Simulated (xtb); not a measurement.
The aim was the harmonic frequencies and thermochemistry of the thiophene cation, C$_{4}$H$_{4}$S, charge +1, doublet (a state made from the parent by changing its charge; the spin is typed, not shown lowest), with GFN2-xTB in xtb. The input is a GFN2-xTB geometry with the atoms displaced at random by about 0.06 Å a coordinate.

Here is a job for xtb.
```
$ xtb mol.xyz --gfn 2 --chrg 1 --uhf 1 --hess --json

# file mol.xyz
9

C      0.36808985    -1.39825527     0.04011510
C     -0.98640175    -1.12141159     0.17691007
C     -1.16919387     0.16058215     0.04122708
S      0.28011269     1.13109834    -0.19746903
C      1.12574871    -0.31380619     0.01019956
H      0.73920773    -2.33407065     0.26017126
H     -1.70215621    -1.74439047     0.37041148
H     -2.14979166     0.84615049     0.17832884
H      2.35448953    -0.23757166    -0.18285398
```

What the program printed (banner, timings and long lists left out):

```
   ID    Z sym.   atoms
    1    6 C      1-3, 5
    2   16 S      4
    3    1 H      6-9

           -------------------------------------------------
          |                Calculation Setup                |
           -------------------------------------------------

           -------------------------------------------------
          |                 G F N 2 - x T B                 |
           -------------------------------------------------

          ...................................................
          :                      SETUP                      :
          :.................................................:
          :  # basis functions                  30          :
          :  # atomic orbitals                  29          :
          :  # shells                           15          :
          :  # electrons                        25          :
          :  max. iterations                   250          :
          :  Hamiltonian                  GFN2-xTB          :
          :  restarted?                      false          :
          :  GBSA solvation                  false          :
          :  PC potential                    false          :
          :  electronic temp.          300.0000000     K    :
          :  accuracy                    1.0000000          :
          :  -> integral cutoff          0.2500000E+02      :
          :  -> integral neglect         0.1000000E-07      :
          :  -> SCF convergence          0.1000000E-05 Eh   :
          :  -> wf. convergence          0.1000000E-03 e    :
          :  Broyden damping             0.4000000          :
          :  net charge                          1          :
          :  unpaired electrons                  1          :
          ...................................................

 iter      E             dE          RMSdq      gap      omega  full diag
   1    -13.4883533 -0.134884E+02  0.552E+00    4.03       0.0  T
   2    -13.4861848  0.216852E-02  0.493E+00    4.25       1.0  T
   3    -13.5045383 -0.183535E-01  0.287E+00    4.17       1.0  T
   4    -13.4824640  0.220743E-01  0.324E+00    4.33       1.0  T
   5    -13.5113788 -0.289147E-01  0.851E-01    4.27       1.0  T
   6    -13.5137253 -0.234658E-02  0.246E-01    4.29       1.0  T
   7    -13.5137187  0.667923E-05  0.197E-01    4.29       1.0  T
   8    -13.5137963 -0.776315E-04  0.694E-02    4.29       1.0  T
   9    -13.5138071 -0.108595E-04  0.479E-02    4.29       1.0  T
[...]
         :: total energy             -13.260571743042 Eh    ::
[...]
       1    182.50    -0.68656 ( 99.44%)    -0.67274 (  0.56%)    -0.68648
   ------------------------------------------------------------------------

   temp. (K)  partition function   enthalpy   heat capacity  entropy
                                   cal/mol     cal/K/mol   cal/K/mol   J/K/mol
 298.15  VIB   3.21                 1243.541     10.299      6.489
         ROT  0.706E+05              888.752      2.981     25.168
         INT  0.227E+06             2132.294     13.280     31.657
         TR   0.747E+27             1481.254      4.968     39.185
         TOT                        3613.5476    18.2484    70.8423   296.4041

       T/K    H(0)-H(T)+PV         H(T)/Eh          T*S/Eh         G(T)/Eh
   ------------------------------------------------------------------------
    298.15    0.575855E-02    0.634275E-01    0.336595E-01    0.297680E-01
   ------------------------------------------------------------------------

         :::::::::::::::::::::::::::::::::::::::::::::::::::::
         ::                  THERMODYNAMIC                  ::
         :::::::::::::::::::::::::::::::::::::::::::::::::::::
         :: total free energy         -13.230803702533 Eh   ::
         ::.................................................::
         :: total energy              -13.260571743048 Eh   ::
         :: zero point energy           0.057668940325 Eh   ::
         :: G(RRHO) w/o ZPVE           -0.027900899811 Eh   ::
         :: G(RRHO) contrib.            0.029768040515 Eh   ::
         :::::::::::::::::::::::::::::::::::::::::::::::::::::
imag cut-off (cm-1) :    5.00
 found            2  significant imaginary frequencies
 writing imag mode distorted coords to xtbhess.xyz
 for further optimization.

           -------------------------------------------------
          | TOTAL ENERGY              -13.260571743048 Eh   |
          | TOTAL ENTHALPY            -13.197144247999 Eh   |
          | TOTAL FREE ENERGY         -13.230803702533 Eh   |
          | GRADIENT NORM               0.241505999647 Eh/α |
          | HOMO-LUMO GAP               4.290861604813 eV   |
           -------------------------------------------------
########################################################################
[WARNING] Runtime exception occurred
-1- hessian_numhess: Hessian on incompletely optimized geometry!
########################################################################

normal termination of xtb
```

Task: Why isn't this the intended calculation, and what should change?

Result: --hess was run on a geometry that wasn't optimised. The run ends without an error, but with the wrong result: -13.26057 Eh against -13.30935 Eh for the correct input, which first relaxes the structure to a minimum (30.61 kcal/mol lower). Signs: gap 4.29 eV in place of 3.86 eV; gradient norm 0.242 Eh/bohr in place of 0.000 Eh/bohr. Mend: use --ohess.
```diff
-$ xtb mol.xyz --gfn 2 --chrg 1 --uhf 1 --hess --json
+$ xtb mol.xyz --gfn 2 --chrg 1 --uhf 1 --ohess --json
```
